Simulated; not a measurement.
I, 53 electrons, occupied as [Kr] 4d10 5s2 5p5 (the NIST ground configuration).

All-electron calculation, Dirac Kohn-Sham, PBE, spin-unpolarised, spherical densities, point nucleus; open shells fill j = l - 1/2 first. Program: a radial shooting solver on a logarithmic mesh with Libxc functionals.

Energy parts (eV):
| part | energy |
|---|---|
| total | -193718.870 |
| kinetic | 205341.623 |
| electron-nucleus | -470819.515 |
| Hartree | 76700.568 |
| exchange-correlation | -4941.546 |

Orbitals (lengths in bohr, moments of r in powers of bohr; r(90%) holds 90 % of the orbital's charge):
| orbital | occ. | eigenvalue (eV) | r(90%) | <r^4> | <1/r> | <r> | small-component weight |
|---|---|---|---|---|---|---|---|
| 1s1/2 | 2 | -32960.69 | 0.0490 | 2.642e-06 | 56.84 | 0.02722 | 3.81e-02 |
| 2s1/2 | 2 | -5090.656 | 0.181 | 0.0004492 | 13.26 | 0.1167 | 8.15e-03 |
| 2p1/2 | 2 | -4776.077 | 0.162 | 0.0002869 | 13.25 | 0.09847 | 8.18e-03 |
| 2p3/2 | 4 | -4477.341 | 0.169 | 0.0003443 | 12.22 | 0.1041 | 7.76e-03 |
| 3s1/2 | 2 | -1027.399 | 0.462 | 0.01933 | 4.730 | 0.3138 | 2.41e-03 |
| 3p1/2 | 2 | -897.3828 | 0.457 | 0.01844 | 4.640 | 0.3040 | 2.35e-03 |
| 3p3/2 | 4 | -841.1653 | 0.474 | 0.02123 | 4.387 | 0.3156 | 2.24e-03 |
| 3d3/2 | 4 | -612.1969 | 0.450 | 0.01730 | 4.241 | 0.2865 | 2.12e-03 |
| 3d5/2 | 6 | -600.3765 | 0.455 | 0.01809 | 4.175 | 0.2901 | 2.09e-03 |
| 4s1/2 | 2 | -180.3113 | 1.07 | 0.5641 | 1.901 | 0.7400 | 6.89e-04 |
| 4p1/2 | 2 | -134.9522 | 1.13 | 0.7062 | 1.790 | 0.7728 | 6.27e-04 |
| 4p3/2 | 4 | -124.0089 | 1.17 | 0.8159 | 1.708 | 0.8010 | 5.91e-04 |
| 4d3/2 | 4 | -51.1451 | 1.40 | 1.658 | 1.454 | 0.9149 | 4.49e-04 |
| 4d5/2 | 6 | -49.4320 | 1.41 | 1.747 | 1.433 | 0.9264 | 4.39e-04 |
| 5s1/2 | 2 | -17.3262 | 2.88 | 30.04 | 0.6647 | 1.968 | 1.15e-04 |
| 5p1/2 | 2 | -7.7280 | 3.61 | 75.02 | 0.5426 | 2.395 | 7.68e-05 |
| 5p3/2 | 3 | -6.7315 | 3.81 | 93.27 | 0.5134 | 2.520 | 6.93e-05 |

The highest occupied level is 5p3/2 at -6.732 eV. The density falls to 0.001 e/bohr^3 at r = 4.52 bohr.

The run behind this took 0.13 s on one thread (processor not recorded).
